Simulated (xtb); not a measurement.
CH$_{7}$Si$_{2}$ (SMILES [SiH2]C[SiH3]), doublet, at a GFN2-xTB geometry. Base run: GFN1-xTB (xtb).

Geometry (Å):
```xyz
10

Si     1.5999     0.3474     0.0485
C      0.0988    -0.7305    -0.3784
Si    -1.5531     0.0093     0.1949
H      2.8740    -0.3058    -0.2457
H      1.5226     1.6841    -0.5309
H      0.0699    -0.8862    -1.4596
H      0.2257    -1.7179     0.0666
H     -2.6692    -0.8552    -0.2032
H     -1.7372     1.3271    -0.4175
H     -1.5343     0.1442     1.6529
```
Charge 0, spin multiplicity 2.
All else is at xtb's defaults.
Base energy -9.50590 Eh.

Each row names what was changed in the base input (with any setting that the change needs).

```csv
change,ΔE vs base (kcal/mol),SCF cycles,dipole (D),outcome
base,0.000,10,1.41,converged
charge = 1; multiplicity = 1,262.8,12,-,converged
charge = 2; multiplicity = 2,713.3,18,-,converged
charge = 0; multiplicity = 6,321.1,15,3.93,converged
charge = -1; multiplicity = 1,-,-,-,not converged
charge = 0; multiplicity = 4,148.4,12,2.59,converged
charge = 1; multiplicity = 3,339.3,16,-,converged
```

All states are at the same geometry, so the differences are vertical. In GFN-xTB differences between charges lack an empirical shift and aren't ionisation energies, and spin states lack spin polarisation.
